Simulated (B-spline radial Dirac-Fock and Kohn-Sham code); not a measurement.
## Core and valence levels of Db¹¹⁺

System: the Db¹¹⁺ ion in the configuration [Rn] 5f8 (tabulated as the ground configuration, which this calculation does not bear out); nuclear rms radius 5.9599 fm (A = 268).

The computed values come from a radial B-spline solver: ΔSCF Dirac-Fock with Breit, self-energy and vacuum polarisation, finite nucleus, configuration average. Correlation energy is missing from these numbers. Energies are counted from the vacuum level.

All terms are in eV, carry their sign (relaxation lowers the binding energy) and add up to the binding energy; ⟨r⟩ is the mean radius of the orbital in the initial state.

| subshell | −ε (Koopmans) | relaxation | Breit | QED | binding energy | ⟨r⟩ (bohr) |
| --- | --- | --- | --- | --- | --- | --- |
| 1s | 162245.7 | -115.19 | -771.90 | -414.25 | 160944.3 | 0.011 |
| 2s | 32353.8 | -66.64 | -103.52 | -75.18 | 32108.4 | 0.045 |
| 2p1/2 | 31346.7 | -73.81 | -172.13 | -11.70 | 31089.0 | 0.036 |
| 2p3/2 | 23769.9 | -64.17 | -80.45 | -10.91 | 23614.4 | 0.048 |
| 3s | 8758.1 | -36.64 | -21.76 | -17.40 | 8682.3 | 0.119 |
| 3p1/2 | 8291.6 | -38.69 | -36.33 | -3.22 | 8213.4 | 0.111 |
| 3p3/2 | 6472.3 | -33.47 | -15.90 | -3.12 | 6419.8 | 0.133 |
| 3d3/2 | 5758.0 | -37.76 | -15.12 | 1.07 | 5706.2 | 0.114 |
| 3d5/2 | 5425.4 | -36.18 | -10.07 | 0.31 | 5379.4 | 0.120 |
| 4s | 2606.2 | -16.29 | -5.46 | -4.83 | 2579.6 | 0.257 |
| 4p1/2 | 2385.0 | -16.66 | -9.21 | -0.77 | 2358.3 | 0.253 |
| 4p3/2 | 1874.5 | -14.01 | -3.41 | -0.78 | 1856.3 | 0.292 |
| 4d3/2 | 1530.0 | -14.60 | -2.85 | 0.34 | 1512.9 | 0.285 |
| 4d5/2 | 1441.8 | -13.88 | -1.57 | 0.15 | 1426.5 | 0.296 |
| 4f5/2 | 988.8 | -15.34 | -0.41 | 0.37 | 973.4 | 0.277 |
| 4f7/2 | 963.9 | -14.95 | 0.18 | 0.28 | 949.4 | 0.282 |
| 5s | 799.0 | -5.64 | -1.39 | -1.33 | 790.7 | 0.516 |
| 5p1/2 | 701.9 | -5.46 | -2.31 | -0.17 | 693.9 | 0.528 |
| 5p3/2 | 562.5 | -4.19 | -0.71 | -0.18 | 557.4 | 0.604 |
| 5d3/2 | 416.5 | -3.75 | -0.48 | 0.12 | 412.4 | 0.647 |
| 5d5/2 | 395.1 | -3.44 | -0.17 | 0.07 | 391.5 | 0.670 |
| 5f | 226.2 | -2.44 | 0.16 | 0.08 | 224.0 | 0.794 |
| 6s | 276.7 | -0.90 | -0.35 | -0.35 | 275.1 | 1.032 |
| 6p1/2 | 238.1 | -0.85 | -0.56 | -0.04 | 236.6 | 1.088 |
| 6p3/2 | 202.7 | -0.53 | -0.16 | -0.03 | 202.0 | 1.240 |

For the deepest level, K (1s), the Breit terms make up -0.480 % of the binding energy, QED -0.257 % and orbital relaxation -0.072 %.

Spin-orbit splittings: 2p 7474.6 eV, 3p 1793.6 eV, 3d 326.8 eV, 4p 502.0 eV, 4d 86.35 eV, 4f 23.97 eV, 5p 136.5 eV, 5d 20.84 eV.

Going to the tabulated ground configuration of the next ion removes an electron from O6,7 (5f), computed at 224.0 eV. NIST lists 220.9 ± 2.5 eV as the ionisation energy of this species (theoretical), -3.09 eV from the computed value. Where a p, d or f shell is open in either ion the computed value averages over both j values and all terms, while the table refers to the lowest levels; that difference holds spin-orbit splitting (largest in heavy or highly charged ions), term energies where several electrons share open shells, and correlation, and it can reach 10 % or more.
